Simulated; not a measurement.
Reactions of `C#[C][GeH2][CH3]`.

Calculated with an electronic-structure code (gas phase, PBE0-D4/def2-TZVP geometries, no zero-point term in ΔE). CBS: MP2 limit from def2 TZ/QZ plus the TZ coupled-cluster correction, frozen cores. This one scheme is used for every species. Functionals use def2-TZVPP. def2 core potentials past Kr. For Ga, Ge, Sn outer-core shells are correlated without core-valence functions, which leaves a few kJ/mol of doubt a bond. Scalar relativity is left out up to krypton. Each species was taken in one conformer, which may not be the lowest.

```
                                                                                   reaction  r2SCAN-D4 (kJ/mol)  HF/CBS(def2) (kJ/mol)
                      `C#[C][GeH2][CH3]` + `FC#C[SiH3]` → `[CH3][GeH2][C]#CF` + `C#C[SiH3]`                   2                      1
                         `C#[C][GeH2][CH3]` + `[NH2][GaH2]` → `C#[C][GeH2][GaH][NH2]` + CH₄                 -59                    -45
`C#[C][GeH2][CH3]` + `C#[C][Al]([CH3])[CH3]` → `C#[C][GeH]([CH3])[CH3]` + `C#[C][AlH][CH3]`                  14                      9
                                      `C#[C][GeH2][CH3]` + `BO` → `B[O][GeH2][CH3]` + `C#C`                  -9                    -17
                          `C#[C][GeH2][CH3]` + `NC1(O)C=N1` → `CNC1(O)C=N1` + `C#[C][GeH3]`                  67                     59
                              `C#[C][GeH2][CH3]` + `FCCCCl` → `C#[C][GeH2][CH2]Cl` + `CCCF`                  23                     23
          `C#[C][GeH2][CH3]` + `C#[C][SnH2][CH3]` → `C#[C][GeH2][C]#C` + `[CH3][SnH2][CH3]`                  15                     18
                  `C#[C][GeH2][CH3]` + `S[CH2][GeH3]` → `[CH3][GeH2][CH2]S` + `C#[C][GeH3]`                   1                      3
                                   `C#[C][GeH2][CH3]` + CH₃NH₂ → `C[NH][GeH2][CH3]` + `C#C`                  22                     24
   `C#[C][GeH2][CH3]` + `[Cl][SnH]([Cl])[Cl]` → `C#[C][Sn]([Cl])([Cl])[Cl]` + `[CH3][GeH3]`                  16                     15
```

Task: Give the CCSD(T)/CBS values in the same order. (Best estimate.)

Result: Computed: 1, -57, 10, -9, 67, 22, 14, 1, 20, 9 kJ/mol.

Largest T1 diagnostic: 0.014, for `[NH2][GaH2]`.

Wall-clock times of runs on species here (4 to 13 atoms): PBE0-D4/def2-TZVPP single point (29 runs), 0.25 to 9 s each on 2 to 4 threads, plus one NVIDIA H100 GPU for 2 of the runs; r2SCAN-D4/def2-TZVPP single point (29 runs), 0.6 to 14 s each on 2 to 4 threads, plus one NVIDIA H100 GPU for 2 of the runs; CCSD(T)/def2-TZVPP single point (29 runs), 0.55 s to 5 min each on 2 to 4 threads, plus one NVIDIA H100 GPU for 3 of the runs; PBE0-D4/def2-TZVP vibrational analysis (22 runs), 1.7 s to 3.3 min each on 2 to 4 threads. They ran on various AMD EPYC, Arm Neoverse and Intel Xeon processors (where recorded). Some hosts and some GPUs were shared with other jobs. The program was a development build.
